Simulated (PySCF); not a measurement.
Ligand exchange on a metal centre used in film growth or etching (Mo Cl-OH). Gas-phase values, no solvent. One relaxed conformer stands for each flexible species; it need not be the lowest. In the def2 sets, heavy atoms carry core potentials. All members: neutral, multiplicity 1. Level: TPSSh-D3(BJ)/def2-TZVP // r2SCAN-D4/def2-SVP (PySCF), beside PBE-D3(BJ)/def2-TZVP // r2SCAN-D4/def2-SVP (PySCF) at the same geometries.  Orbital energies are measured against the vacuum level.

| species | HOMO, PBE (eV) | HOMO, TPSSh-D3(BJ) (eV) |
|---|---|---|
| [Mo(Cl)6] | -7.83 | -8.48 |
| [Mo(Cl)5(OH)] | -7.58 | withheld |
| [Mo(OH)6] | -7.10 | -7.86 |
| [Mo(Cl)2(OH)4] | -7.03 | -7.66 |
| [Mo(Cl)(OH)5] | -6.69 | -7.36 |

**Question.** Fit y = a + b·x, y being the HOMO at the first level, to the 4 complete rows by least squares, with x = the PBE value in eV. Give a, b and the rms residual, and predict the withheld value.

**Answer.** Means of the 4 rows: x̄ = -7.1625, ȳ = -7.84 eV. Σ(x − x̄)² = 0.69027 and Σ(x − x̄)(y − ȳ) = 0.6766, so b = 0.980 and a = ȳ − b·x̄ = -0.821 eV. The rms residual is 0.049 eV. At x = -7.58 the line gives -8.25 eV. The run for [Mo(Cl)5(OH)] gave -8.22 eV, so the line is off by 0.03 eV, within twice the rms residual.

Codes: PySCF.
